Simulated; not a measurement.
ZnMe(nPr) (C₄H₁₀Zn). The state is a singlet with charge 0. Geometry PBE-D4/def2-SVP, basis def2-TZVP.

| run | HOMO (eV) | LUMO (eV) |
| --- | --- | --- |
| A | -5.71 | -0.69 |
| B | -6.81 | 0.04 |
| C | -5.64 | -0.59 |
| D | -5.91 | -0.35 |
| E | -9.50 | 1.88 |
| F | -9.11 | 1.71 |

LC-ωPBE has ω = 0.4 bohr⁻¹.

Question: The runs used LC-ωPBE, PBE, PBE0, r2SCAN, revPBE, ωB97X-V. Estimate which is which.

Answer: A PBE (0 % exact exchange); B PBE0 (25 % exact exchange); C revPBE (0 % exact exchange); D r2SCAN (0 % exact exchange); E LC-ωPBE (range-separated); F ωB97X-V (range-separated). Exact exchange lowers occupied and raises empty levels; among semilocal functionals meta-GGAs tend to open the gap a little, and such runs are hard to tell apart. The gap grows from 5.02 eV (PBE) to 11.38 eV (LC-ωPBE).

Cost: 6 timed runs behind this (inputs of 15 atoms) took 2 to 8 s of wall time each (median 3.3 s), on 4 threads of AMD EPYC 7B13. The hosts were shared with other jobs. The program was a development build.
